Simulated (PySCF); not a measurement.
**Ionisation energy of Pa⁸⁰⁺ by level of theory**

Pa⁸⁰⁺ [Ne] 3s1 (2S) → Pa⁸¹⁺ [Ne] (1S), as a difference of total energies. Computed with PySCF 2.14 in an uncontracted even-tempered set (16 s from 29 bohr⁻², ratio 2.5; 12 p from 37 bohr⁻², ratio 2.5; 4 d from 130 bohr⁻², ratio 2.7; 4 f from 200 bohr⁻², ratio 2.7), with scalar relativity by spin-free X2C-1e. Correlated levels: outer shells: 1s2 frozen; virtual orbitals above 40 to 60 times the deepest correlated orbital energy dropped. The calculations carry no spin-orbit coupling.

```
                method  ionisation energy (eV)
                   UHF                 11849.9
    MP2 (outer shells)                 11850.8
SCS-MP2 (outer shells)                 11850.7
   CCSD (outer shells)                 11850.8
CCSD(T) (outer shells)                 11850.8
```

Breit and QED terms and the two-electron picture change are absent.

For comparison: 11840 ± 150 eV (theoretical estimate listed by NIST; NIST Atomic Spectra Database, ionization energies).
